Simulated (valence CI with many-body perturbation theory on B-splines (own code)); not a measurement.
**Missing levels of Fl LXXXIII**

Computed by relativistic CI+MBPT: four valence electrons over a frozen Dirac-Fock core [Ar] 3d10, a basis of 11 s, 11 p, 9 d, 7 f, 5 g, 2 h, 1 i functions for each j, with the one-electron correlation potential Σ1 (screened to all orders), the two-electron term Σ2, the three-electron term Σ3, Breit, model QED; selected single and double excitations, second order for the rest (own B-spline code, finite nucleus).

No measured spectrum was set against this ion. As an estimate, large intervals hold to a few tenths of a per cent, small ones and those within an open d or f shell to about a per cent. The start configuration was taken from a lighter ion of the sequence.

```tsv
Level	E (Ry)
(4s^2 4p1/2^2) J=0	0.00
(4s^2 4p1/2 4p3/2) J=1	77.60
(4s^2 4p1/2 4p3/2) J=2	78.11
(4s 4p1/2^2 4p3/2) J=2	93.43
(4s 4p1/2^2 4p3/2) J=1	?
(4s^2 4p1/2 4d3/2) J=2	?
(4s^2 4p1/2 4d3/2) J=1	102.50
(4s^2 4p1/2 4d5/2) J=2	114.90
(4s^2 4p1/2 4d5/2) J=3	?
(4s 4p1/2^2 4d3/2) J=1	115.86
(4s 4p1/2^2 4d3/2) J=2	116.44
(4s 4p1/2^2 4d5/2) J=3	130.56
(4s 4p1/2^2 4d5/2) J=2	131.65
(4s^2 4p1/2 4f5/2) J=3	138.11
(4s^2 4p1/2 4f5/2) J=2	139.06
(4s^2 4p1/2 4f7/2) J=3	?
(4s^2 4p1/2 4f7/2) J=4	?
(4s 4p1/2^2 4f5/2) J=2	154.16
(4s 4p1/2^2 4f5/2) J=3	?
(4s^2 4p3/2^2) J=2	156.22
```

Levels are named by their leading jj configuration (3d3/2^4 stands for four electrons in 3d with j = 3/2), which in mixed levels can hold well under half, so a name can repeat and another be missing.

(1) The levels stand in rising order. What does the calculation give for the missing energies?

Answers

(1) (4s 4p1/2^2 4p3/2) J=1 95.25; (4s^2 4p1/2 4d3/2) J=2 99.85; (4s^2 4p1/2 4d5/2) J=3 115.10; (4s^2 4p1/2 4f7/2) J=3 143.12; (4s^2 4p1/2 4f7/2) J=4 143.19; (4s 4p1/2^2 4f5/2) J=3 154.42.

Time and hardware: the calculation behind this took 3.8 min on one thread of Arm Neoverse V1. The host was shared, so the time is rough.
